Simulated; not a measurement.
The numbers below are computed, except where a source is named.
Species: Hf3+. Configuration: [Kr] 4d10 4f14 5s2 5p5 5d1 6p1 (not the ground configuration). Level of theory: Dirac Kohn-Sham, PBEsol, spin-unpolarised, spherical densities, finite nucleus; open shells are shared between the two j in proportion to 2j + 1; Fermi nuclear charge, rms radius 5.347 fm (a radial shooting solver on a logarithmic mesh with Libxc functionals).

Radial electron density D(r) = 4 pi r^2 rho(r):

r (bohr),D(r) (e/bohr)
0.00173,15.89
0.002014,19.75
0.002345,24.40
0.00273,29.90
0.003178,36.30
0.0037,43.62
0.004307,51.77
0.005014,60.58
0.005837,69.74
0.006795,78.80
0.007975,87.57
0.009284,94.44
0.01081,99.18
0.01258,101.3
0.01465,100.6
0.01705,97.59
0.01985,93.51
0.02311,90.24
0.0269,89.90
0.03132,94.15
0.03646,103.2
0.04245,115.0
0.04941,125.7
0.05753,130.7
0.06697,127.2
0.07796,116.9
0.09076,105.5
0.1057,100.6
0.123,105.3
0.1432,114.9
0.1667,118.8
0.1941,108.9
0.2259,87.64
0.263,67.20
0.3062,59.08
0.3565,63.52
0.415,70.02
0.4831,68.18
0.5624,56.53
0.6547,41.17
0.7622,28.48
0.8874,20.50
1.041,15.47
1.212,11.69
1.411,8.053
1.643,4.875
1.913,2.639
2.227,1.408
2.592,0.8621
3.018,0.6131
3.513,0.4250
4.09,0.2451
4.761,0.1094
5.543,0.03623
6.453,0.008444
7.512,0.001308
8.745,0.0001275

D(r) has 4 maxima, at r = 0.0131, 0.0585, 0.163, 0.435 bohr, and minima at 0.0252, 0.106, 0.309 bohr, inside which lie 2.01, 11.12, 29.83 electrons.

Run time: the run behind this needed 0.17 s of wall time on one thread (processor not recorded).
